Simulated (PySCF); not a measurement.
Isomers of C4H9NSi. The calculation used PySCF, PBE0-D3(BJ)/def2-SVP geometry optimisation, gas phase. Energies are electronic, without zero-point or thermal terms, for one conformer each. No frequencies were run at this level. Point groups hold within 0.08 Å.

Question: Rank from lowest to highest electronic energy at this level (kcal/mol).
A. `[CH2:1]=[N:2][SiH2:3][CH:4]1[CH2:5][CH2:6]1` with C1–N2–Si3–C4 -119°, N2–Si3–C4–C5 85°
B. `[CH2:1]=[C:2]([SiH3:3])/[CH:4]=[N:5]\[CH3:6]` with C1–C2–C4–N5 -60°
C. Si(CN)Me3 (`C[Si](C)(C)C#N`)

Answer: C (0.0), A (43.5), B (57.9).

```csv
SMILES,E (Eh),E rel (kcal/mol),dipole (D),point group,"A, B, C (MHz)"
C[Si](C)(C)C#N,-501.50134,0.0,4.21,–,"3091, 1976, 1975"
C=N[SiH2]C1CC1,-501.43199,43.5,1.19,C1,"6894, 1565, 1411"
C=C([SiH3])/C=N\C,-501.40904,57.9,1.79,C1,"5093, 1636, 1456"
```

Cost: 3 timed runs behind this (PBE0-D3(BJ)/def2-SVP geometry optimisation; inputs of 15 atoms) took 28 s to 2.5 min of wall time each, on one thread of Arm Neoverse V2 or Intel Xeon 6975P-C (where recorded). Some hosts were shared with other jobs, which can slow a run.
